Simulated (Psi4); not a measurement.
**MP2, SCS-MP2 and SOS-MP2 from spin components**

System: H3BS3 (SMILES SB(S)S), singlet, geometry from GFN2-xTB. Level: MP2/cc-pVDZ (Psi4). Sums are taken with unrounded values, so a last digit can differ.

The Psi4 input:
```
memory 2 GB

molecule {
0 1
  B    -0.01289737    0.01125581   -0.00796195
  S    -1.69888786   -0.62032018    0.04748603
  H    -1.43594829   -1.75709911    0.68277756
  S     0.23688736    1.61218036   -0.80194752
  H     1.55483670    1.71290270   -0.64043213
  S     1.31220986   -0.98137719    0.72467237
  H     2.34224861   -0.17981055    0.47409011
}

set basis cc-pvdz
set freeze_core true

energy('mp2')
print_variables()
```

It gave an SCF energy of -1219.119166 Eh, a same-spin correlation energy of -0.123263 Eh and an opposite-spin one of -0.362814 Eh.

Q: Work out the MP2, SCS-MP2 (6/5 and 1/3) and SOS-MP2 (1.3 and 0) correlation and total energies.

A: MP2: -0.362814 + (-0.123263) = -0.486077 Eh, total -1219.605244 Eh, as the program printed. SCS-MP2: 1.2 × (-0.362814) + (-0.123263)/3 = -0.476464 Eh, total -1219.595631 Eh. SOS-MP2: 1.3 × (-0.362814) = -0.471658 Eh, total -1219.590824 Eh. Opposite spins carry 75 % of the MP2 correlation; same-spin pairs are already kept apart by exchange.
